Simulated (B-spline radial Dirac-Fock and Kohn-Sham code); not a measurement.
# Diagram lines of Db³⁺

System: dubnium as Db³⁺ in the configuration [Rn] 5f14 6d2 (predicted ground configuration).

Input file task.json (cfg lists n, l and occupation; rrms is the nuclear radius in fm):

```json
{"items": [{
  "Z": 105,
  "q": 3,
  "cfg": [[1, 0, 2], [2, 0, 2], [2, 1, 6], [3, 0, 2], [3, 1, 6], [3, 2, 10], [4, 0, 2], [4, 1, 6], [4, 2, 10], [4, 3, 14], [5, 0, 2], [5, 1, 6], [5, 2, 10], [5, 3, 14], [6, 0, 2], [6, 1, 6], [6, 2, 2]],
  "A": 268,
  "rrms": 5.9599,
  "do": ["binding"]
}]}
```

Run with: `python xray_run.py task.json out`

The computed values come from an atomic code on a B-spline grid: Dirac-Fock (average of configuration) total-energy differences with a finite nucleus, the Breit interaction including its frequency dependence, and self-energy and vacuum-polarisation corrections. A line energy is the difference of two single-hole energies; the list is a selection of electric-dipole transitions between resolved j subshells. Correlation and solid-state effects are left out.

```tsv
line	energy (eV)	wavelength (Å)
K-P3	160694.6	0.077155
K-P2	160670.4	0.077167
K-O3	160379.9	0.077307
K-O2	160246.9	0.077371
Kβ2' (K-N3)	159091.6	0.077933
Kβ2'' (K-N2)	158590.4	0.078179
Kβ1 (K-M3)	154531.0	0.080233
Kβ3 (K-M2)	152737.4	0.081175
Kα1 (K-L3)	137333.9	0.090279
Kα2 (K-L2)	129858.2	0.095477
L1-P3	31854.9	0.38922
L1-P2	31830.7	0.38951
Lγ4 (L1-O3)	31540.2	0.39310
L1-O2	31407.3	0.39476
L2-P1	30779.4	0.40282
Lγ6 (L2-O4)	30662.0	0.40436
L2-O1	30293.3	0.40928
Lγ3 (L1-N3)	30252.0	0.40984
Lγ2 (L1-N2)	29750.7	0.41674
Lγ1 (L2-N4)	29576.7	0.41920
```
